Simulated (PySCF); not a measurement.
Species: C3H9NOSi2.
Geometry (PBE0-D3(BJ)/def2-SVP, Å), atoms numbered from 1 in this order:
```
atom  x, y, z in Å
N1     2.6711   -0.5271    0.1855
C2     1.4091   -0.3716   -0.2860
O3     1.1304   -0.5667   -1.4629
C4     0.3623    0.0545    0.6918
Si5   -1.2164   -1.0140    0.4077
C6    -1.9323    0.2583   -0.7991
Si7   -0.6684    1.4805   -0.0960
H8     2.9096   -0.3748    1.1530
H9     3.3891   -0.8177   -0.4649
H10    0.7098    0.1880    1.7252
H11   -0.9597   -2.3964   -0.0901
H12   -2.0071   -1.0779    1.6765
H13   -3.0013    0.5040   -0.7485
H14   -1.6509   -0.0120   -1.8292
H15    0.0856    2.3468   -1.0482
H16   -1.2586    2.3256    0.9887
```

A calculation gives these core lines: C 1s: 289.48 (area 1), 289.78 (area 1), 293.62 (area 1) eV; N 1s: 405.86 eV; O 1s: 536.55 eV; Si 1s: 1846.34 eV; Si 2p3/2: 106.53 eV.

Method: delta-SCF UKS SCAN, pcX-2 on the ionised atom, pcseg-1 elsewhere, spin-free X2C in PySCF 2.14.0. Geometry: PBE0-D3(BJ)/def2-SVP, one conformer, isolated molecule.

Problem. Order the carbon atoms by C 1s binding energy.

Solution. 289.48 eV: C6 (sp3 carbon bound to silicon); 289.78 eV: C4 (sp3 carbon bound to silicon); 293.62 eV: C2 (amide carbonyl carbon). Lowest listed C 1s: C6, bonded to 2 H and 2 Si. Highest, 4.14 eV above it: C2, bonded to O (double bond), N and C. Summing the Pauling electronegativity differences to the bonded atoms, each weighted by its formal bond order, gives -2.00 for the lowest site and +2.27 for the highest; no listed site has a larger sum than the highest.

Bonded neighbours of each site: N1: C and 2 H; C2: O (double bond), N and C; O3: C (double bond); C4: C, H and 2 Si; Si5/Si7: 2 C and 2 H; C6: 2 H and 2 Si.

Problem. Which photon energy gives electrons from N 1s of N1 a kinetic energy of 150 eV, and what is their de Broglie wavelength?

Solution. hν = 405.86 + 150 = 555.86 eV, recoil neglected; λ = 12.264 Å/√(E/eV) = 1.00 Å.

Atoms equivalent by their bonding share one computed value, that of the first of them. For 2p shells one spin-free hole was relaxed; a mean-field spin–orbit operator and the ground-state splitting of the three 2p orbitals were then diagonalised within the shell. The shell's mean is (2 × 2p3/2 + 2p1/2)/3, and the degeneracies 2j + 1 give areas of 2:1. 2p1/2 minus 2p3/2 (ligand field included): Si 0.62 eV.

The run took 60 s on one thread, AMD EPYC 9R45 (x86_64), shared host with 96 logical CPUs at a one-minute load of 38, and the process peaked at 0.75 GiB of memory.
